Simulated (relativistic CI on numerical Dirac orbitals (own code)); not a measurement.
# Electric-dipole lines of Bh⁹⁸⁺

Method of calculation: Dirac-Coulomb-Breit CI, separate exchange-only KLI orbitals for each configuration, a model potential for QED, unscaled Slater integrals (own radial code, finite nucleus).

CI space (outside the closed core 1s2): 2s²2p⁵, 2s2p⁶, 2s²2p⁴3s, 2s²2p⁴3p, 2s²2p⁴3d, 2p⁶3s, 2p⁶3p, 2s2p⁵3s, 2p⁶3d, 2s2p⁵3p, 2s²2p⁴4s, 2s²2p⁴4p, 2s2p⁵3d, 2s²2p⁴4d, 2s²2p³3s², 2s²2p⁴4f, 2s²2p³3s3p, 2s²2p⁴5s, 2s²2p³3s3d, 2s²2p⁴5p, 2s²2p³3p², 2s²2p⁴5d, 2s²2p⁴5f, 2s²2p⁴5g, 2s²2p³3p3d, 2s²2p³3d², 2s2p⁴3s², 2s2p⁵4s, 2s2p⁵4p, 2s2p⁴3s3p, 2s2p⁵4d, 2s2p⁵4f, 2s2p⁴3s3d, 2s2p⁴3p², 2s2p⁴3p3d, 2s2p⁵5s. Levels of other configurations are missing.

```
λ vac (Å)                  Lower                   Upper   A (s⁻¹)        gf  Branching (%)
   0.4317      2s²2p⁵ ²P°3/2 [1]     2s²2p⁴3d ²D3/2 [89]  9.54e+15  1.07e+00           96.8
   0.4318      2s²2p⁵ ²P°3/2 [1]     2s²2p⁴3d ²F5/2 [88]  6.71e+15  1.13e+00           99.1
   0.5993      2s²2p⁵ ²P°1/2 [2]    2s²2p⁴3d ²P1/2 [100]  1.32e+16  1.42e+00           99.7
   0.5994      2s²2p⁵ ²P°3/2 [1]     2s²2p⁴3d ²D5/2 [25]  4.18e+15  1.35e+00           99.9
   0.5994      2s²2p⁵ ²P°1/2 [2]     2s²2p⁴3d ²D3/2 [99]  1.30e+16  2.80e+00           99.8
   0.5997        2s2p⁶ ²S1/2 [3]    2s2p⁵3d ²P°3/2 [128]  9.11e+15  1.96e+00           88.3
   0.6014      2s²2p⁵ ²P°3/2 [1]     2s²2p⁴3d ²P3/2 [24]  9.23e+15  2.00e+00          100.0
   0.6015      2s²2p⁵ ²P°3/2 [1]     2s²2p⁴3d ²D5/2 [23]  8.39e+15  2.73e+00          100.0
   0.6030        2s2p⁶ ²S1/2 [3]    2s2p⁵3d ²P°1/2 [122]  1.32e+16  1.44e+00           95.0
   0.6040        2s2p⁶ ²S1/2 [3]    2s2p⁵3d ²D°3/2 [121]  4.10e+15  8.96e-01           85.0
   1.6947   2s²2p⁴3p ⁴D°7/2 [10]     2s²2p⁴4d ⁴F9/2 [58]  6.60e+14  2.84e+00           98.8
   1.6950   2s²2p⁴3p ²D°5/2 [11]     2s²2p⁴4d ²F7/2 [59]  5.10e+14  1.76e+00           76.3
   1.7392    2s²2p⁴3d ²F7/2 [15]    2s²2p⁴4f ²G°9/2 [63]  1.33e+15  6.04e+00           92.8
   1.7398    2s²2p⁴3d ²D3/2 [19]    2s²2p⁴4f ²F°5/2 [74]  1.26e+15  3.43e+00           87.4
   1.7400    2s²2p⁴3d ⁴D5/2 [16]    2s²2p⁴4f ²G°7/2 [64]  1.01e+15  3.68e+00           70.4
   1.8388    2s²2p⁴3d ⁴F9/2 [20]   2s²2p⁴4f ⁴G°11/2 [69]  1.34e+15  8.13e+00           99.4
   1.8389    2s²2p⁴3d ²F7/2 [21]    2s²2p⁴4f ²G°9/2 [70]  1.16e+15  5.90e+00           86.9
   1.8439    2s²2p⁴3d ²D5/2 [25]    2s²2p⁴4f ²F°7/2 [75]  1.31e+15  5.35e+00           96.5
   1.8544    2s²2p⁴3d ²D5/2 [23]    2s²2p⁴4f ²F°7/2 [71]  9.98e+14  4.12e+00           71.9
   1.8545    2s²2p⁴3d ²P3/2 [24]    2s²2p⁴4f ²D°5/2 [73]  8.65e+14  2.68e+00           62.2
   3.9333    2s²2p⁴4d ⁴F9/2 [58]  2s²2p⁴5f ⁴G°11/2 [146]  2.48e+14  6.89e+00           35.1
   3.9835   2s²2p⁴4f ²G°9/2 [63]   2s²2p⁴5g ²H11/2 [149]  4.06e+14  1.16e+01           93.9
   3.9849   2s²2p⁴4f ²G°7/2 [64]    2s²2p⁴5g ²H9/2 [150]  3.54e+14  8.42e+00           81.8
   3.9858   2s²2p⁴4f ²F°5/2 [74]    2s²2p⁴5g ²G7/2 [164]  3.96e+14  7.54e+00           91.6
   4.0697  2s²2p⁴4f ⁴G°11/2 [69]   2s²2p⁴5g ⁴H13/2 [156]  4.08e+14  1.42e+01           97.3
   4.0704   2s²2p⁴4f ²G°9/2 [70]   2s²2p⁴5g ²H11/2 [157]  3.75e+14  1.12e+01           89.4
   4.0722   2s²2p⁴4f ²F°7/2 [75]    2s²2p⁴5g ²G9/2 [165]  4.08e+14  1.01e+01           97.2
   4.0741   2s²2p⁴4f ²F°7/2 [71]    2s²2p⁴5g ²G9/2 [158]  3.49e+14  8.68e+00           83.2
   4.5897     2s²2p⁴3s ⁴P5/2 [4]    2s²2p⁴3p ⁴D°7/2 [10]  8.33e+13  2.11e+00           94.4
   4.6225    2s²2p⁴3p ²D°5/2 [7]     2s²2p⁴3d ²F7/2 [15]  5.95e+13  1.52e+00          100.0
```

Terms are leading LS components. Brackets give the number of a level in order of energy, since labels repeat. The list gives strong lines, with weight on those to low levels, without lines whose two gauges differ by over a factor of 2.5, among the lowest 209 of 1520 levels, so that lines to higher ones, which can be the strongest, are missing. Levels whose partners in the same complex of configurations lie outside the list can be far off, and so can their lines. Rates are taken at the computed energies, electric ones in the length gauge.

At this charge energies of transitions that change n are usually good to better than 1 %, and those within a shell (Δn = 0) to a few per cent.

LS names give the leading component of a level, which can be under half, so a name can repeat, a term be missing and a line seem to break the LS rules.

The run behind this took 4.1 s on one thread (processor not recorded).
